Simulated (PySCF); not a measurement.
**Distorted geometries of Nd(C7H7)**

Nd(C7H7) (singlet in the valence; each metal's 4f electrons, 3 of them, lie in its core potential, out of spins and levels). PySCF 2.14.0, RKS TPSS, Nd lcecp-1-SVP with ECP49, C def2-SVP, H def2-SVP; non-relativistic Hamiltonian with scalar-relativistic core potentials where named; density fitting; no spin-orbit coupling. Relaxed geometry:

```xyz
15

Nd    0.0000    0.0000   -0.5746
C     1.6588    0.0000    1.2977
C     1.0342    1.2969    1.2977
C    -0.3691    1.6172    1.2977
C    -1.4945    0.7197    1.2977
C    -1.4945   -0.7197    1.2977
C    -0.3691   -1.6172    1.2977
C     1.0342   -1.2969    1.2977
H     2.7542    0.0000    1.2489
H     1.7173    2.1533    1.2489
H    -0.6129    2.6852    1.2489
H    -2.4815    1.1951    1.2489
H    -2.4815   -1.1950    1.2489
H    -0.6129   -2.6852    1.2489
H     1.7172   -2.1534    1.2489
```

Task: Order these distorted geometries by energy above the relaxed one, lowest first.
A.
```xyz
15

Nd    0.0222    0.0173   -0.5861
C     1.7159    0.0436    1.3462
C     1.0495    1.2992    1.2585
C    -0.3722    1.6185    1.3257
C    -1.5134    0.7413    1.3410
C    -1.4993   -0.7153    1.2403
C    -0.4035   -1.6161    1.3480
C     1.0252   -1.3058    1.3397
H     2.7338   -0.0218    1.2096
H     1.7301    2.1218    1.2847
H    -0.6251    2.6505    1.2600
H    -2.4924    1.2306    1.2188
H    -2.4450   -1.2035    1.2053
H    -0.6557   -2.6514    1.2719
H     1.7298   -2.2088    1.1883
```
B.
```xyz
15

Nd   -0.0554    0.0579   -0.5416
C     1.6454   -0.0081    1.2340
C     0.9633    1.2506    1.2015
C    -0.3527    1.6578    1.3011
C    -1.5051    0.6919    1.3250
C    -1.4867   -0.7392    1.2550
C    -0.3821   -1.4886    1.2840
C     0.9145   -1.2594    1.2750
H     2.7984   -0.1018    1.2476
H     1.8053    2.1562    1.3217
H    -0.6423    2.6409    1.2977
H    -2.4627    1.1908    1.2101
H    -2.4916   -1.1733    1.3079
H    -0.5569   -2.7601    1.2811
H     1.8084   -2.1155    1.2516
```
C.
```xyz
15

Nd   -0.0090   -0.1214   -0.8123
C     1.5524   -0.1114    1.2190
C     1.1009    1.1391    1.3603
C    -0.2238    1.6084    1.3872
C    -1.4450    0.6304    1.2657
C    -1.3488   -0.8971    1.0674
C    -0.3409   -1.4459    1.0560
C     0.7678   -1.3004    1.3637
H     2.6993    0.1107    1.4209
H     1.9483    2.1468    1.2545
H    -0.6406    3.0964    1.2791
H    -2.4820    1.1483    1.4539
H    -2.5802   -1.2691    1.3873
H    -0.8524   -2.6527    1.2685
H     1.8540   -2.0821    1.2807
```

Result: A (0.47 eV), B (2.29 eV), C (12.18 eV).

Task: Which forces (eV/Å) act in the one that lies 0.47 eV up?

Result: 
```
Nd   0.00 -0.20  0.74
C   -4.24 -2.65 -0.25
C   -0.76 -0.06  0.58
C    0.56 -1.25 -0.14
C    0.41 -0.73 -0.64
C    0.30  1.29  0.56
C    1.76  1.05 -0.40
C    1.06  0.37 -0.47
H    2.76  0.10 -0.18
H    0.44  1.07 -0.15
H   -0.09  1.22 -0.02
H    0.10 -0.11  0.11
H   -1.16 -0.35 -0.09
H   -0.16 -1.03 -0.03
H   -0.97  1.27  0.38
```
Forces carry noise of the integration grid, about 0.01 to 0.03 eV/Å.

No frequency check is given that shows the relaxed geometry to be a minimum. An lcecp potential fixes the number of 4f electrons, so in runs with it no electron can move into or out of that shell.

Run times: 4 timed runs behind this (inputs of 15 atoms) needed 13 to 86 s of wall time each, on 4 threads of Arm Neoverse V1. The hosts were shared with other jobs.
